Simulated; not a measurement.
Reactions of `[CH3][Ta]([OH])([OH])=[S]`.

Isolated molecules relaxed with PBE0-D4/def2-TZVP; ΔE leaves out vibrations. CCSD(T)/CBS is the MP2 limit (def2-TZVPP, def2-QZVPP) plus CCSD(T) − MP2 in def2-TZVPP, frozen cores. This one scheme is used for every species. Functionals use def2-TZVPP. B3LYP here is the variant with VWN-RPA as its local correlation; programs differ in this. Elements past krypton have def2 core potentials. For Se, Sn, Ta outer-core shells are correlated without core-valence functions, which leaves a few kJ/mol of doubt a bond. Scalar relativity is left out up to krypton. Each species was taken in one conformer, which may not be the lowest.

| reaction | B3LYP-D4 (kJ/mol) | revPBE-D4 (kJ/mol) |
| --- | --- | --- |
| `[CH3][Ta]([OH])([OH])=[S]` + H₂O → `[OH][Ta]([OH])([OH])=[S]` + CH₄ | -156 | -149 |
| `[CH3][Ta]([OH])([OH])=[S]` + `B[SiH2][SiH](N)F` → `[NH2][Ta]([OH])([OH])=[S]` + `B[SiH2][SiH](C)F` | -33 | -35 |
| `[CH3][Ta]([OH])([OH])=[S]` + H–F → `[CH3][Ta]([OH])([F])=[S]` + H₂O | -33 | -34 |
| `[CH3][Ta]([OH])([OH])=[S]` + H–F → `[OH][Ta]([OH])([F])=[S]` + CH₄ | -191 | -186 |
| `[CH3][Ta]([OH])([OH])=[S]` + `CN(C)[Si]O` → `[OH][Ta]([OH])([OH])=[S]` + `C[Si]N(C)C` | -12 | -20 |
| `[CH3][Ta]([OH])([OH])=[S]` + `O[Si](O)(F)[SeH]` → `[CH3][Ta]([OH])([F])=[S]` + `O[Si](O)(O)[SeH]` | 5 | 0 |
| `[CH3][Ta]([OH])([OH])=[S]` + NH₃ → `[NH2][Ta]([OH])([OH])=[S]` + CH₄ | -104 | -100 |
| `[CH3][Ta]([OH])([OH])=[S]` + `N#[C][SnH2][F]` → `[OH][Ta]([OH])([F])=[S]` + `[CH3][SnH2][C]#N` | -121 | -122 |

Q: Give the CCSD(T)/CBS values in the same order. (Estimate.)

A: the program gave: -144, -30, -26, -173, -10, 11, -98, -117 kJ/mol.

Largest T1 diagnostic: 0.020, for `[OH][Ta]([OH])([F])=[S]`.

Wall times of runs on species here (2 to 14 atoms): revPBE-D4/def2-TZVPP single point (17 runs), 0.15 to 3.9 s each on 2 to 4 threads; PBE0-D4/def2-TZVP vibrational analysis (17 runs), 0.8 s to 16 min each on 2 to 4 threads, plus one NVIDIA H100 GPU for one of the runs. They ran on various AMD EPYC, Arm Neoverse and Intel Xeon processors (where recorded). Some hosts and some GPUs were shared, and the program was a development build.
